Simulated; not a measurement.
Values are calculated unless marked as measured or tabulated.
All-electron atom: Kr4+ in [Ar] 3d10 4s1.5 4p2.5 (fractional occupations, a model configuration). Level of theory: Dirac Kohn-Sham, PBE, spin-unpolarised, spherical densities, point nucleus; open shells fill j = l - 1/2 first (a radial shooting solver on a logarithmic mesh with Libxc functionals).

Unscreened Slater integrals over Kohn-Sham orbitals (hartree). Large and small components are both included. Empty in this configuration: 4d3/2.

integral,value
"F0(4p3/2,4p3/2)",0.56049
"F2(4p3/2,4p3/2)",0.29870
"F0(4p3/2,4p1/2)",0.56464
"G2(4p3/2,4p1/2)",0.30058
"F0(4p3/2,4s1/2)",0.59140
"G1(4p3/2,4s1/2)",0.40054
"F0(4p3/2,3d5/2)",0.72089
"F2(4p3/2,3d5/2)",0.16525
"G1(4p3/2,3d5/2)",0.056403
"G3(4p3/2,3d5/2)",0.052963
"F0(4p3/2,4d3/2)",0.48073
"F2(4p3/2,4d3/2)",0.23932
"G1(4p3/2,4d3/2)",0.29325
"G3(4p3/2,4d3/2)",0.18084
"F0(4p1/2,4p1/2)",0.56892
"F0(4p1/2,4s1/2)",0.59650
"G1(4p1/2,4s1/2)",0.40692
"F0(4p1/2,3d5/2)",0.73060
"G3(4p1/2,3d5/2)",0.054757
"F0(4p1/2,4d3/2)",0.48309
"G1(4p1/2,4d3/2)",0.29024
"F0(4s1/2,4s1/2)",0.62946
"F0(4s1/2,3d5/2)",0.79650
"G2(4s1/2,3d5/2)",0.072100
"F0(4s1/2,4d3/2)",0.49829
"G2(4s1/2,4d3/2)",0.20338
"F0(3d5/2,3d5/2)",1.6548
"F2(3d5/2,3d5/2)",0.79710
"F4(3d5/2,3d5/2)",0.50248
"F0(3d5/2,4d3/2)",0.57240
"F2(3d5/2,4d3/2)",0.10193
"G2(3d5/2,4d3/2)",0.039134
"G4(3d5/2,4d3/2)",0.028898
"F0(4d3/2,4d3/2)",0.43012
"F2(4d3/2,4d3/2)",0.22441

Timing: the calculation behind this needed 0.12 s (wall time) on one thread (processor not recorded).
